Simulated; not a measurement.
The numbers below are computed, except where a source is named.
All-electron atom: the germanium ion Ge2+ in [Ar] 3d10 4s2.

Level of theory: non-relativistic Kohn-Sham, B86b exchange with PBE correlation, spin-unpolarised, spherical densities, point nucleus (a radial shooting solver on a logarithmic mesh with Libxc functionals).

Energy parts (eV):
| part | energy |
|---|---|
| total | -56495.547 |
| kinetic | 56459.995 |
| electron-nucleus | -134594.328 |
| Hartree | 23775.678 |
| exchange-correlation | -2136.892 |

Orbitals (lengths in bohr, moments of r in powers of bohr; <r^-3> diverges for s and p1/2):
orbital  occ.  eigenvalue (eV)  <r^-3>
1s          2        -10825.31       -
2s          2        -1357.285       -
2p          6        -1210.544   939.2
3s          2        -182.9218       -
3p          6        -134.3268   125.9
3d         10         -50.0197   14.28
4s          2         -28.8378       -
4p          0         -19.8328   9.145

The highest occupied level is 4s at -28.838 eV. Summed over all electrons, <r^2> = 19.86 bohr^2, which gives a Langevin (diamagnetic) susceptibility term of -15.7 x 10^-6 cm^3/mol. Virial ratio -V/T = 2.00063. For comparison, the ionisation energy in NIST's Atomic Spectra Database is 34.058 eV (measured). In exact Kohn-Sham theory the highest level is minus the ionisation energy, but local and semilocal functionals leave it too shallow, through self-interaction and a potential that decays too fast; potentials with the right tail come closer.

The run behind this took 0.13 s on one thread (processor not recorded).
